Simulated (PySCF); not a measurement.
One ligand Y is varied and pulled off as a radical: Zn(CH3)1–Y. Isolated molecules, 0 K electronic values unless said otherwise. One relaxed conformer stands for each flexible species; it need not be the lowest. Multiplicities are imposed; where one is given, others were not computed. Strings in code marks are SMILES.

These are B3LYP-D3(BJ)/def2-TZVP // PBE-D3(BJ)/def2-SVP (PySCF 2.14.0) values and carry that method's errors. All candidates: neutral, multiplicity 1. B3LYP has the VWN-RPA correlation part, as in Gaussian. 

HOMO: -6.95 eV
LUMO: -0.10 eV
HOMO–LUMO gap: 6.85 eV

Problem. Identify which member has these values.
A. [Zn(CH3)(F)]
B. [Zn(CH3)(OCH3)]
C. [Zn(CH3)2]
D. [Zn(CH3)(OH)]

Solution. C, [Zn(CH3)2]. The others give [Zn(CH3)(F)]: -8.61 eV, -0.90 eV, 7.71 eV; [Zn(CH3)(OH)]: -7.72 eV, -0.71 eV, 7.01 eV; [Zn(CH3)(OCH3)]: -6.89 eV, -0.64 eV, 6.24 eV
